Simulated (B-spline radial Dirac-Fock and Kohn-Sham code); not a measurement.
The N4-O23O23 Auger spectrum of Lr⁺

System: the Lr⁺ ion, configuration [Rn] 5f14 7s2.

Input file task.json (cfg lists n, l and occupation; rrms is the nuclear radius in fm):

```json
{"items": [{
  "Z": 103,
  "q": 1,
  "cfg": [[1, 0, 2], [2, 0, 2], [2, 1, 6], [3, 0, 2], [3, 1, 6], [3, 2, 10], [4, 0, 2], [4, 1, 6], [4, 2, 10], [4, 3, 14], [5, 0, 2], [5, 1, 6], [5, 2, 10], [5, 3, 14], [6, 0, 2], [6, 1, 6], [7, 0, 2]],
  "A": 266,
  "rrms": 5.9465,
  "do": ["binding", "quiet", "double"]
}]}
```

Run with: `python xray_run.py task.json out`

Level of theory: Dirac-Fock energy differences between relaxed states, corrected for Breit and QED terms; a radial finite-basis atomic code. The two-hole levels come from diagonalising the Coulomb interaction among the jj configurations; intensities are independent-particle Coulomb rates. Kinetic energies are from the vacuum level. No correlation.

| kinetic energy (eV) | J | leading jj holes (weight) | leading LS term (weight) | intensity (%) |
| --- | --- | --- | --- | --- |
| 298.2 | 0 | O2O2 (1.00) | ³P0 (0.64) | 25.7 |
| 416.7 | 2 | O2O3 (1.00) | ¹D2 (0.68) | 56.0 |
| 419.9 | 1 | O2O3 (1.00) | ³P1 (1.00) | 2.3 |
| 529.1 | 0 | O3O3 (1.00) | ¹S0 (0.64) | 1.6 |
| 535.6 | 2 | O3O3 (1.00) | ³P2 (0.68) | 14.4 |

The strongest line, by its leading LS label ¹D2, lies at 416.7 eV. The mean weight of the leading component is 1.00 in jj and 0.73 in LS coupling, so jj labels describe these levels better.

Values without a named source are computed, but for edge energies of neutral atoms, which are taken from tables.
